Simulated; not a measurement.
Zn4+, 26 electrons, occupied as [Ne] 3s2 3p5.75 3d8 4f0.25 (fractional occupations, a model configuration).

Calculated with a radial shooting solver on a logarithmic mesh with Libxc functionals: Dirac Kohn-Sham, PBEsol, spin-unpolarised, spherical densities, point nucleus; open shells fill j = l - 1/2 first.

Energy parts (Ry):
part                       energy
total                 -3577.31339
kinetic                3643.94788
electron-nucleus      -8500.17814
Hartree                1414.79474
exchange-correlation   -135.87787

Orbitals (lengths in bohr, moments of r in powers of bohr; <r^-3> diverges for s and p1/2; r(max) is where P^2 peaks):
orbital  occ.  eigenvalue (Ry)   <r^-3>   <1/r>   r(max)
1s1/2       2        -704.7174        -   30.21  0.03293
2s1/2       2        -90.41881        -   6.617   0.1895
2p1/2       2        -80.29549        -   6.576   0.1502
2p3/2       4        -78.54296    768.8   6.419   0.1530
3s1/2       2        -14.61607        -   2.127   0.5854
3p1/2       2        -11.38223        -   2.007   0.5822
3p3/2    3.75        -11.14603    104.4   1.970   0.5901
3d3/2       4         -5.71616    11.69   1.687   0.5454
3d5/2       4         -5.68391    11.42   1.678   0.5479
4s1/2       0         -3.76281        -  0.7280    1.645
4p1/2       0         -3.01251        -  0.6427    1.831
4p3/2       0         -2.98315    13.08  0.6355    1.852
4f5/2    0.25         -1.22563  0.04466  0.2982    3.461
4f7/2       0         -1.22558  0.04463  0.2982    3.462

The highest occupied level is 4f5/2 at -16.676 eV. The configuration is held as typed, so some empty levels lie below it. Summed over all electrons, <r^2> = 14.59 bohr^2, which gives a Langevin (diamagnetic) susceptibility term of -11.6 x 10^-6 cm^3/mol.

Time and hardware: the run behind this took 0.12 s of wall time on one thread (processor not recorded).
